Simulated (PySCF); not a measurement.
**Excitation energy of Fr by level of theory**

Fr [Rn] 7s1 (2S) → Fr [Rn] 7p1 (2P), as a difference of total energies. Calculation: PySCF 2.14, in aug-cc-pwCVTZ-X2C; scalar relativity by spin-free X2C-1e. Correlated levels: valence and next inner shell: [Xe] 4f14 5d10 frozen. The calculations carry no spin-orbit coupling.

```json
{"method": "UHF", "excitation energy (eV)": "1.341"}
{"method": "MP2 (valence and next inner shell)", "excitation energy (eV)": "1.601"}
{"method": "SCS-MP2 (valence and next inner shell)", "excitation energy (eV)": "1.546"}
{"method": "CCSD (valence and next inner shell)", "excitation energy (eV)": "1.590"}
{"method": "CCSD(T) (valence and next inner shell)", "excitation energy (eV)": "1.612"}
```

Question: How much does correlation contribute at CCSD(T) (valence and next inner shell)?

Answer: 1.612 − (1.341) = 0.271 eV, measured against UHF.

Errors of the correlated levels include the incompleteness of this basis and the frozen core.

For comparison: 1.657 eV (measured; NIST levels, between the centres of gravity of the two terms).
